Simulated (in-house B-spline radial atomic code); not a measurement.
# Ionising No8+ with different functionals

Computed with a radial B-spline atomic code at the basis-set limit: four-component Dirac-Coulomb Hamiltonian, Fermi nucleus of rms radius 5.89892 fm, spin-restricted, spherical fractional occupations for the functionals. The ionisation energy is the difference of two self-consistent energies, [Rn] 5f8 → [Rn] 5f7, without Breit or QED terms; ε is the level of the shell that loses the electron (mean over j). The electron is taken from both j subshells in proportion to 2j + 1, so the result is a j average, not the step between ground levels.

Hybrids are left out here: with spherical fractional occupations of an open shell their exact exchange keeps a self-interaction that integer-occupation calculations don't have.

| method | rung | ΔSCF (eV) | -ε(5f) (eV) |
| --- | --- | --- | --- |
| LDA VWN5 | LDA | 145.21 | 134.06 |
| relativistic LDA | LDA | 145.49 | 134.33 |
| LDA PW92 | LDA | 145.20 | 134.05 |
| LDA exchange-only | LDA | 143.10 | 131.97 |
| PBE | GGA | 144.96 | 133.81 |
| PBEsol | GGA | 144.99 | 133.84 |
| BLYP | GGA | 144.60 | 133.46 |
| RPBE | GGA | 144.93 | 133.77 |
| PW91 | GGA | 145.04 | 133.89 |
| BP86 | GGA | ? | ? |
| AM05 | GGA | 145.05 | 133.89 |
| OLYP | GGA | ? | ? |

**Question.** What does BP86 give?

**Answer.** ΔSCF 145.04 eV, and -ε(5f) = 133.89 eV.

**Question.** What does OLYP give?

**Answer.** ΔSCF 145.79 eV, and -ε(5f) = 134.60 eV.

**Question.** How do they compare with the NIST value?

**Answer.** NIST lists 140 eV ± 2.2 (tabulated theory, ground level to ground level). Errors run from +3.10 to +5.79 eV. The correlated functionals all miss on the same side by more than they spread, so the cause is common to them (Breit-QED terms, spin polarisation, the choice among j levels, multiplet and fine-structure energies, or a listed next ion that isn't the cheapest removal here) and closeness doesn't rank the functionals.

Run times: 12 timed runs behind this took 1.9 to 2.3 s of wall time each (median 2.1 s), on one thread (processor not recorded).
